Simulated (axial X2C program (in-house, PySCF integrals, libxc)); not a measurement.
**Levels of NhH⁺ by electron attachment to NhH²⁺ (EOM-EA-CCSD)**

Computed with an in-house all-electron X2C program for linear molecules (integrals from PySCF): two-component X2C with atomic mean-field Coulomb and Gaunt terms, Gaussian nuclei, basis Nh dyall-acv3z, H dyall-av3z with contracted cores.

R = 2.692 Å (1.090 times 2.470 Å, the PBE0 minimum at charge 1 for the lowest determinant).

Levels of NhH⁺ obtained by attaching an electron to NhH²⁺:

```tsv
Ω	binding energy (eV)	above lowest (cm⁻¹)	attached spinor	one-particle weight
1/2	18.275	0	79% H sσ, 8% Nh pσ	0.97
1/2	12.486	46691	64% Nh pπ, 25% Nh pσ	0.94
3/2	9.440	71263	84% Nh pπ, 13% H pπ	0.95
```

This point took 16 s on 1 thread of Arm Neoverse V1 (shared host).

Reference electrons by ω block (each with its −ω partner): 1/2: 29, 3/2: 17, 5/2: 8, 7/2: 2. 12 electrons of NhH²⁺ correlated (inner shells frozen), 92 natural virtual spinors (a truncated set); levels can be off by some tenths of an eV. Roots sought by Ω: (1/2: 5, 3/2: 4, 5/2: 2, 7/2: 1); the list ends where they run out and leaves out roots under 60 % one-particle weight. The solver can skip a root, and states that need a further excitation, which the method places far too high, are missing though they may lie low or lowest. T1 of the reference 0.011 (Lee–Taylor). The reference was not checked to be the lowest state of its species. Number of frozen shells: Nh 6 s, 5 p, 3 d, 2 f; H none. Left out with split weight: Ω = 1/2 at 9.46 eV (0.46).
